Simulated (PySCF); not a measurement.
Harmonic spectrum computed at PBE0 in the def2-TZVP basis family (core potentials from Rb on, PySCF, no spin–orbit coupling):

```
symmetry  ω (cm⁻¹)  IR (km/mol, summed over degenerate members)
      πu       133                                         42.9
     σg+       868                                          0.0
     σu+       980                                         15.2
```

Which molecule gave it? In each, all ligands are bound to the one heavy central atom.
A. SbO₂⁺ (singlet)
B. AtO₂⁺ (singlet)
C. AsO₂⁺ (singlet)
D. IO₂⁺ (singlet)

A. It has D∞h symmetry with Sb–O 1.757 Å (×2).

Cost: 4 timed runs behind this (inputs of 3 atoms) needed 7.1 to 16 s of wall time each, on 4 threads (processor not recorded).
